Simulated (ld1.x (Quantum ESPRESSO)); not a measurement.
# astatine: one change to a TM potential, before and after

- Element: At
- Generator: ld1.x (Quantum ESPRESSO) 7.5
- Type: norm-conserving Troullier–Martins (Kleinman–Bylander form)
- Functional: LDA (PZ)
- Relativity: scalar-relativistic
- Frozen core: [Xe] 4f14 5d10
- Valence charge: 7
- Reference configuration: 6s2 6p4 (charge +1)
- Partial waves: 6s (bound): rc 1.80 bohr; 6p (bound): rc 2.10 bohr
- Local potential: all-electron potential smoothed inside 2.00 bohr (lloc = -1)
- Core correction: none

All-electron outer shells of the reference configuration (LDA (PZ), scalar-relativistic, ld1.x):

| shell | level (eV) | outermost node (bohr) | outermost maximum (bohr) |
| --- | --- | --- | --- |
| 6s | -28.18 | 0.93 | 1.70 |
| 6p | -14.70 | 1.07 | 2.11 |

Change: local potential all-electron potential smoothed inside 1.16 bohr (lloc = -1).

Cutoffs: the cutoffs (Ry, on a coarse ladder) from which the occupation-weighted sum of valence levels, in a spherical-Bessel basis at the reference potential, stays within 10 and 1 mRy of its value at 400 Ry; they do not see the model core or the augmentation charge, which bear on the density cutoff. Errors are all-electron minus pseudo energies relative to the spin-unpolarised reference configuration.

Predict the effect on cutoff, ghosts and configuration errors.

The potential gets softer (30 Ry and 55 Ry → 30 Ry and 45 Ry); the bound ghosts move from d, s to d, p, s; of the 9 tests that both files solve, the error grows in 0 and shrinks in 6 by more than 15 % and 0.3 meV (median size 21.0 → 15.4 meV); the range in which the s phases agree widens (upper end -1.5 → 0.7); the range in which the p phases agree widens (upper end 0.9 → 2.7). In the separable form a ghost depends on how the local part lies against the semilocal potential of the channel, so the choice of the local part can create or remove one.

| quantity | base | changed |
| --- | --- | --- |
| cutoff, loose | 30 Ry | 30 Ry |
| cutoff, tight | 55 Ry | 45 Ry |
| loose cutoff by channel (10 mRy a level) | s 18 Ry, p 12 Ry | s 25 Ry, p 6 Ry |
| bound ghosts | s, d | s, p, d |
| error for 6s2 6p5, meV [ΔE -10.69 eV] | +16 | +11 |
| error for 6s2 6p3, meV [ΔE 18.96 eV] | +11 | +1.3 |
| error for 6s2 6p2, meV [ΔE 46.92 eV] | +101 | +33 |
| error for 6s1 6p5, meV [ΔE 13.64 eV] | +14 | +9.3 |
| error for 6s2 6p4.5, meV [ΔE -6.33 eV] | +6.5 | +5.1 |
| error for 6s2 6p5.3, meV [ΔE -12.42 eV] | +22 | +15 |
| error for 6s1 6p6, meV [ΔE 2.29 eV] | +21 | +21 |
| error for 6s2 6p4 (spin-polarised), meV [ΔE -0.51 eV] | +113 | +112 |
| error for 6s2 6p5 (spin-polarised), meV [ΔE -10.80 eV] | +38 | +33 |
| s: phases at 2.31 bohr within 0.05 rad from the reference energy up to (Ry; the scan ends near 5) | -1.5 | 0.7 |
| p: phases at 2.31 bohr within 0.05 rad from the reference energy up to (Ry; the scan ends near 5) | 0.9 | 2.7 |

 A true bound ghost makes a file unfit for plane-wave use even where its test errors are small: the radial tests pick states by their node count and pass the ghost by.

Timing: of two timed runs behind this, the shorter needed 2.3 s of wall time and the longer 3.4 s, on one thread (processor not recorded).
